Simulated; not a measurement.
The geometry has C3v symmetry (within 0.05 Å) and had no frequency check at the DFT level, so a distortion to lower symmetry isn't ruled out.

Species: adamantane-like cage (HSi)3(Si)O6, radical (charge 0, multiplicity 2).

These are B3LYP-D3(BJ)/def2-SVP values and carry that method's errors. No frequencies were computed at this level.

Input:
```yaml
crystal:
  periodic: [false, false, false]
  atoms:
    - { symbol: Si, position_ang: [1.127859, 1.120425, 1.122349] }
    - { symbol: Si, position_ang: [1.115776, -0.846023, -0.843488] }
    - { symbol: Si, position_ang: [-0.839967, 1.121332, -0.84218] }
    - { symbol: Si, position_ang: [-0.843877, -0.839665, 1.11973] }
    - { symbol: O, position_ang: [1.990224, 0.131052, 0.135035] }
    - { symbol: O, position_ang: [0.143202, 1.989362, 0.136056] }
    - { symbol: O, position_ang: [0.139067, 0.137292, 1.989539] }
    - { symbol: O, position_ang: [-1.708262, 0.145, 0.14125] }
    - { symbol: O, position_ang: [0.13488, -1.709181, 0.140112] }
    - { symbol: O, position_ang: [0.138678, 0.138929, -1.709082] }
    - { symbol: H, position_ang: [1.935283, -1.674274, -1.668253] }
    - { symbol: H, position_ang: [-1.663028, 1.946095, -1.666911] }
    - { symbol: H, position_ang: [-1.669634, -1.660542, 1.945642] }
basis:
  gaussian: { orbitals: def2-svp }
hamiltonian:
  xc: b3lyp
  dispersion: d3bj
relax:
  max_steps: 150
magnetization:
  spin_polarized: true
  initial_magnetization: 1
```

Output:

```
Functional definition: B3LYP
1658 factors; integrals over basis functions are off by at most 3.3e-4 eV
mean field evaluation 1: about -43815.1260 eV, gradient 7.9e1 eV
mean field evaluation 2: about -43786.7700 eV, gradient 1.2e2 eV
mean field evaluation 4: about -43835.8586 eV, gradient 1.2e0 eV
mean field evaluation 8: about -43835.8683 eV, gradient 4.0e-2 eV
mean field evaluation 16: about -43835.8684 eV, gradient 2.5e-5 eV
mean field -43835.86835227 eV, -1610.9384489272 hartree, gradient 2.5e-5 eV, S^2 0.750841; 0 other end points of the search recorded, 0 dependent functions left out
reference -43835.86864669 eV, -1610.9384597467 hartree; 54, 53 occupied and 117, 118 virtual orbitals, 1658 factors
relax step   1: F+E_penalty+E_count = -43836.96308366 eV  Δ(F+E_penalty+E_count) = +0.000e0 eV  max|allowed force component| = 1.478e0 eV/Å  Δτ_max = 0.0000 Å  (29 SCF iters, accepted)
these checks for a lower state are left out or cut short: starts, cluster_reference, orbital_swaps, neighbouring_geometries, increment
1658 factors; integrals over basis functions are off by at most 3.3e-4 eV
mean field -43836.22244415 eV, -1610.9514615636 hartree, gradient 8.4e-6 eV, S^2 0.750897; 0 other end points of the search recorded, 0 dependent functions left out
reference -43836.22274064 eV, -1610.9514724595 hartree; 54, 53 occupied and 117, 118 virtual orbitals, 1658 factors
relax step   2: F+E_penalty+E_count = -43837.30367159 eV  Δ(F+E_penalty+E_count) = -3.406e-1 eV  max|allowed force component| = 6.967e-1 eV/Å  Δτ_max = 0.0534 Å  (32 SCF iters, accepted)
these checks for a lower state are left out or cut short: starts, cluster_reference, orbital_swaps, neighbouring_geometries, increment
1658 factors; integrals over basis functions are off by at most 3.3e-4 eV
mean field -43836.34628336 eV, -1610.9560125706 hartree, gradient 8.2e-5 eV, S^2 0.750964; 0 other end points of the search recorded, 0 dependent functions left out
reference -43836.34658110 eV, -1610.9560235126 hartree; 54, 53 occupied and 117, 118 virtual orbitals, 1658 factors
relax step   3: F+E_penalty+E_count = -43837.41306831 eV  Δ(F+E_penalty+E_count) = -1.094e-1 eV  max|allowed force component| = 7.278e-2 eV/Å  Δτ_max = 0.0369 Å  (29 SCF iters, accepted)
these checks for a lower state are left out or cut short: starts, cluster_reference, orbital_swaps, neighbouring_geometries, increment
1658 factors; integrals over basis functions are off by at most 3.3e-4 eV
mean field evaluation 32: about -43836.3460 eV, gradient 5.5e-4 eV
mean field -43836.34601105 eV, -1610.9560025637 hartree, gradient 2.4e-5 eV, S^2 0.750962; 0 other end points of the search recorded, 0 dependent functions left out
reference -43836.34630875 eV, -1610.9560135039 hartree; 54, 53 occupied and 117, 118 virtual orbitals, 1658 factors
relax step   4: F+E_penalty+E_count = -43837.41384481 eV  Δ(F+E_penalty+E_count) = -7.765e-4 eV  max|allowed force component| = 1.292e-2 eV/Å  Δτ_max = 0.0032 Å  (26 SCF iters, accepted)
these checks for a lower state are left out or cut short: starts, cluster_reference, orbital_swaps, neighbouring_geometries, increment
1658 factors; integrals over basis functions are off by at most 3.3e-4 eV
mean field -43836.34603739 eV, -1610.9560035314 hartree, gradient 2.2e-5 eV, S^2 0.750961; 0 other end points of the search recorded, 0 dependent functions left out
reference -43836.34633509 eV, -1610.9560144717 hartree; 54, 53 occupied and 117, 118 virtual orbitals, 1658 factors
relax step   5: F+E_penalty+E_count = -43837.41385950 eV  Δ(F+E_penalty+E_count) = -1.469e-5 eV  max|allowed force component| = 1.053e-3 eV/Å  Δτ_max = 0.0006 Å  (23 SCF iters, accepted)
1658 factors; integrals over basis functions are off by at most 3.3e-4 eV
mean field -43836.34603739 eV, -1610.9560035314 hartree, gradient 2.2e-5 eV, S^2 0.750961; 1 other end points of the search recorded, 0 dependent functions left out
reference -43836.34633509 eV, -1610.9560144717 hartree; 54, 53 occupied and 117, 118 virtual orbitals, 1658 factors
Total energy: -43837.41415719 eV, -1610.9952562103 hartree
Atom 0 at     1.167111     1.159475     1.160639 Å, force     0.000217     0.000057     0.000201 eV/Å
Atom 1 at     1.150775    -0.873475    -0.870274 Å, force     0.001053     0.000181     0.000385 eV/Å
Atom 2 at    -0.866916     1.156417    -0.869258 Å, force     0.000200     0.001049     0.000250 eV/Å
Atom 3 at    -0.870994    -0.866327     1.155551 Å, force     0.000372     0.000183     0.001004 eV/Å
Atom 4 at     2.034312     0.135265     0.139228 Å, force    -0.000243    -0.000173    -0.000291 eV/Å
Atom 5 at     0.147640     2.033335     0.140159 Å, force    -0.000227    -0.000202    -0.000287 eV/Å
Atom 6 at     0.143843     0.141927     2.033483 Å, force    -0.000336    -0.000203    -0.000217 eV/Å
Atom 7 at    -1.741686     0.148431     0.144772 Å, force    -0.000117    -0.000275    -0.000276 eV/Å
Atom 8 at     0.138007    -1.742622     0.143836 Å, force    -0.000318    -0.000069    -0.000344 eV/Å
Atom 9 at     0.141805     0.141780    -1.742487 Å, force    -0.000306    -0.000275    -0.000145 eV/Å
Atom 10 at     1.988705    -1.723682    -1.717924 Å, force    -0.000075    -0.000100    -0.000118 eV/Å
Atom 11 at    -1.712462     1.999876    -1.716088 Å, force    -0.000101    -0.000076    -0.000108 eV/Å
Atom 12 at    -1.719939    -1.710597     1.998162 Å, force    -0.000119    -0.000097    -0.000055 eV/Å
Dipole moment:    -0.021851    -0.021694    -0.021737 e Å
```

Cost: roughly 120 core-seconds.
